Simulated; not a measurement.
Question: Predict a relaxed structure of AlCl2(NCS) (AlCSNCl₂), charge 0, singlet, at PBE-D4/def2-SVP.

Answer: 
Cartesian coordinates in Å:
```
Al 1.096 0.474 0.198
Cl 1.297 2.538 0.448
Cl 2.763 -0.784 0.287
N -0.509 -0.220 -0.092
C -1.608 -0.695 -0.291
S -3.039 -1.313 -0.550
```
Point group C2v (tolerance 0.1 Å). This is one stationary point.

Timing: the PBE-D4/def2-SVP relaxation behind this (6 atoms in its input) needed 6.5 s on 2 threads of AMD EPYC 7R13. The host was shared, and the program was a development build.
